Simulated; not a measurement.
Isoelectronic series with 19 electrons, all held in the configuration [Ar] 4s1, which need not be the ground one along the series. All-electron calculation, scalar-relativistic Kohn-Sham, r2SCAN, spin-polarised, spherical densities, finite nucleus; open shells are filled with parallel spins first (spin-orbit coupling, left out, can overturn this in heavy ions); meta-GGA in the generalised Kohn-Sham scheme; Fermi nuclear charge, rms radius of each element as measured or else 0.836 A^(1/3) + 0.57 fm. Program: a radial shooting solver on a logarithmic mesh with Libxc functionals. Total energies (hartree) and orbital eigenvalues (eV):

[
 {"ion": "K", "E (hartree)": "-602.27879", "4s up": "-2.5947", "3p down": "-19.3931"},
 {"ion": "Cr5+", "E (hartree)": "-1043.46872", "4s up": "-57.8845", "3p down": "-135.3164"},
 {"ion": "Cu10+", "E (hartree)": "-1613.01098", "4s up": "-160.0927", "3p down": "-331.8488"},
 {"ion": "Se15+", "E (hartree)": "-2312.75086", "4s up": "-307.0631", "3p down": "-606.4230"},
 {"ion": "Ru25+", "E (hartree)": "-4113.75558", "4s up": "-736.2686", "3p down": "-1390.444"},
 {"ion": "In30+", "E (hartree)": "-5222.07923", "4s up": "-1020.123", "3p down": "-1901.478"},
 {"ion": "Xe35+", "E (hartree)": "-6474.81816", "4s up": "-1351.716", "3p down": "-2493.370"},
 {"ion": "Pr40+", "E (hartree)": "-7877.3980", "4s up": "-1732.583", "3p down": "-3167.531"},
 {"ion": "Gd45+", "E (hartree)": "-9436.1512", "4s up": "-2164.569", "3p down": "-3925.582"},
 {"ion": "Tm50+", "E (hartree)": "-11158.6817", "4s up": "-2649.909", "3p down": "-4769.360"},
 {"ion": "W55+", "E (hartree)": "-13053.7942", "4s up": "-3191.253", "3p down": "-5700.927"},
 {"ion": "Au60+", "E (hartree)": "-15132.1309", "4s up": "-3791.808", "3p down": "-6722.577"},
 {"ion": "Po65+", "E (hartree)": "-17406.1770", "4s up": "-4455.406", "3p down": "-7836.855"},
 {"ion": "Ac70+", "E (hartree)": "-19891.2033", "4s up": "-5186.736", "3p down": "-9046.567"},
 {"ion": "Pu75+", "E (hartree)": "-22605.0314", "4s up": "-5991.393", "3p down": "-10354.82"},
 {"ion": "Es80+", "E (hartree)": "-25572.5400", "4s up": "-6876.858", "3p down": "-11764.95"}
]

Cost: 16 timed runs behind this took 0.1 to 3.6 s of wall time each (median 0.12 s), on one thread of Arm Neoverse V1. The hosts were shared with other jobs, which can slow a run.
